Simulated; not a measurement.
Reaction (formal exchange of groups at a Ge–S bond): `CS[S][GeH3]` + `[CH3][Ge]([OH])([OH])[SiH3]` → `[OH][Ge]([OH])([SiH3])[GeH3]` + `CSSC`

Gas-phase electronic energies from the program, PBE0-D4/def2-TZVP geometries. CCSD(T)/CBS is the MP2 limit (def2-TZVPP, def2-QZVPP) plus CCSD(T) − MP2 in def2-TZVPP, frozen cores. Functionals use def2-TZVPP. For Ge outer-core shells are correlated without core-valence functions, which leaves a few kJ/mol of doubt a bond. Scalar relativity is left out up to krypton. One conformer a species, not always the lowest.

```json
{"level": "PBE-D4", "ΔE (kcal/mol)": "12.0", "difference from CCSD(T)/CBS": "-3.1"}
{"level": "ωB97M-V", "ΔE (kcal/mol)": "14.6", "difference from CCSD(T)/CBS": "-0.5"}
{"level": "B2PLYP", "ΔE (kcal/mol)": "14.4", "difference from CCSD(T)/CBS": "-0.7"}
{"level": "PBE", "ΔE (kcal/mol)": "11.7", "difference from CCSD(T)/CBS": "-3.4"}
{"level": "PBE0", "ΔE (kcal/mol)": "13.2", "difference from CCSD(T)/CBS": "-1.9"}
{"level": "SCS-MP2/def2-TZVPP", "ΔE (kcal/mol)": "16.3", "difference from CCSD(T)/CBS": "1.2"}
{"level": "SCS-MP2/def2-QZVPP", "ΔE (kcal/mol)": "16.0", "difference from CCSD(T)/CBS": "0.9"}
{"level": "HF/CBS(def2)", "ΔE (kcal/mol)": "16.3", "difference from CCSD(T)/CBS": "1.2"}
{"level": "MP2/CBS(def2)", "ΔE (kcal/mol)": "16.0", "difference from CCSD(T)/CBS": "0.9"}
{"level": "CCSD/CBS(def2)", "ΔE (kcal/mol)": "15.2", "difference from CCSD(T)/CBS": "0.1"}
{"level": "CCSD(T)/CBS", "ΔE (kcal/mol)": "15.1", "difference from CCSD(T)/CBS": "0"}
```

Largest T1 diagnostic among the species: 0.013.

From PBE to PBE0 (25 % exact exchange), in def2-TZVPP and without D4, ΔE moves by +1.4 kcal/mol.

CCSD(T)/CBS has its own doubt, a few kJ/mol and more with outer-core shells, so smaller differences from it don't rank the levels.

Wall-clock times of runs on species here (10 to 13 atoms): PBE0-D4/def2-TZVPP single point (4 runs), 2.8 to 9.5 s each on 2 to 4 threads, plus one NVIDIA H100 GPU for 2 of the runs; PBE0-D4/def2-TZVP vibrational analysis (2 runs), 2.3 to 9.3 min each on 2 to 4 threads. They ran on AMD EPYC 7R13 or Arm Neoverse V1 (where recorded). Some hosts and some GPUs were shared with other jobs. The program was a development build.
